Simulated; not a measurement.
Start from `Cl[CH](Cl)[InH2]` and change one atom or group to get `CCC(Cl)Cl`.

PBE0-D4/def2-TZVP geometries, multiplicity 1. Each molecule was computed in one conformer, which needn't be the lowest.

Elements past krypton have def2 core potentials.

```csv
property,`Cl[CH](Cl)[InH2]`
HOMO–LUMO gap (PBE/def2-TZVPP) / eV,3.48
HOMO–LUMO gap (B3LYP/def2-TZVPP) / eV,4.91
"ideal-gas entropy at 298 K and 1 bar (rigid rotor, harmonic PBE0-D4/def2-TZVP) / J/(mol·K)",359
LUMO energy (PBE/def2-TZVPP) / eV,-2.58
size of the dipole moment (PBE/def2-TZVPP) / D,1.75
HOMO energy (ωB97M-V/def2-TZVPP) / eV,-9.39
```

Q: What does the change do to each property? (Estimate.)

A: the program gave:
```csv
property,`CCC(Cl)Cl`,shift
HOMO–LUMO gap (PBE/def2-TZVPP) / eV,6.21,2.73
HOMO–LUMO gap (B3LYP/def2-TZVPP) / eV,8.20,3.29
"ideal-gas entropy at 298 K and 1 bar (rigid rotor, harmonic PBE0-D4/def2-TZVP) / J/(mol·K)",332,-27
LUMO energy (PBE/def2-TZVPP) / eV,-0.94,1.64
size of the dipole moment (PBE/def2-TZVPP) / D,1.98,0.23
HOMO energy (ωB97M-V/def2-TZVPP) / eV,-10.86,-1.47
```

With PBE0 the HOMO falls by 1.32 eV and the LUMO rises by 2.04 eV, so the gap widens by about 3.36 eV. PBE moves the HOMO by -1.10 eV and ωB97M-V by -1.47 eV. The zero-point energy changes by 147.4 kJ/mol with +12 modes. Dipoles are sizes alone; their direction can turn.

B3LYP here is the variant with VWN-RPA as its local correlation; programs differ in this.

Positive LUMOs are unbound, so they and the gaps depend on the basis.

Wall times of runs on species here (7 to 11 atoms): PBE0-D4/def2-TZVPP single point (2 runs), 3.3 to 4.6 s each; B97M-V/def2-TZVPP single point (2 runs), 10 to 15 s each; wB97M-V/def2-TZVPP single point (2 runs), 13 to 19 s each; PBE0-D4/def2-TZVP relaxation (2 runs), 20 to 75 s each; PBE0-D4/def2-TZVP vibrational analysis (2 runs), 2.7 to 2.9 min each. They ran on 2 to 4 threads of Arm Neoverse V1. The hosts were shared, so the times are rough. The program was a development build.
